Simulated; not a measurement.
Results of a calculation; reference values are marked as such.
Lr XVI, configuration [Hg] 5f8 (the NIST ground configuration).

Level of theory: non-relativistic Kohn-Sham, TPSS, spin-polarised, spherical densities, point nucleus; open shells are filled with parallel spins first (spin-orbit coupling, left out, can overturn this in heavy ions); meta-GGA in the generalised Kohn-Sham scheme; relativity is left out, which matters for an element this heavy (a radial shooting solver on a logarithmic mesh with Libxc functionals).

Energy parts (eV):
| part | energy |
|---|---|
| total | -911389.38 |
| kinetic | 911242.04 |
| electron-nucleus | -2137082.81 |
| Hartree | 328398.63 |
| exchange-correlation | -13947.23 |

Orbitals (lengths in bohr, moments of r in powers of bohr; r(max) is where P^2 peaks):
| orbital | occ. | eigenvalue (eV) | r(max) |
|---|---|---|---|
| 1s down | 1 | -127364.6 | 0.009744 |
| 1s up | 1 | -127364.6 | 0.009744 |
| 2s up | 1 | -22836.36 | 0.05254 |
| 2s down | 1 | -22836.27 | 0.05254 |
| 2p up | 3 | -22182.40 | 0.04062 |
| 2p down | 3 | -22182.35 | 0.04062 |
| 3s up | 1 | -6185.418 | 0.1410 |
| 3s down | 1 | -6183.574 | 0.1410 |
| 3p up | 3 | -5858.309 | 0.1318 |
| 3p down | 3 | -5856.623 | 0.1318 |
| 3d up | 5 | -5249.104 | 0.1023 |
| 3d down | 5 | -5247.857 | 0.1023 |
| 4s up | 1 | -1863.034 | 0.3027 |
| 4s down | 1 | -1862.584 | 0.3027 |
| 4p up | 3 | -1705.792 | 0.2985 |
| 4p down | 3 | -1705.239 | 0.2985 |
| 4d up | 5 | -1411.854 | 0.2847 |
| 4d down | 5 | -1411.042 | 0.2847 |
| 4f up | 7 | -1000.925 | 0.2362 |
| 4f down | 7 | -999.4492 | 0.2364 |
| 5s up | 1 | -631.0016 | 0.6022 |
| 5s down | 1 | -625.7096 | 0.6012 |
| 5p up | 3 | -564.7422 | 0.6141 |
| 5p down | 3 | -559.2863 | 0.6129 |
| 5d up | 5 | -445.5321 | 0.6403 |
| 5d down | 5 | -439.8089 | 0.6385 |
| 5f up | 7 | -295.8262 | 0.6970 |
| 5f down | 1 | -290.0031 | 0.6952 |
| 6s up | 1 | -280.5117 | 1.160 |
| 6s down | 1 | -276.8559 | 1.165 |
| 6p up | 0 | -254.7803 | 1.213 |
| 6p down | 0 | -251.5151 | 1.220 |
| 7s up | 0 | -161.8269 | 2.018 |
| 7s down | 0 | -160.5997 | 2.031 |

The highest occupied level is 6s down at -276.86 eV. Summed over all electrons, <r^2> = 21.21 bohr^2, which gives a Langevin (diamagnetic) susceptibility term of -16.8 x 10^-6 cm^3/mol. The electron density at the nucleus is 7.921e+05 e/bohr^3. Spin moment in Bohr magnetons: 6. The density falls to 0.001 e/bohr^3 at r = 2.23 bohr.

Time and hardware: the run behind this needed 0.27 s of wall time on one thread (processor not recorded).
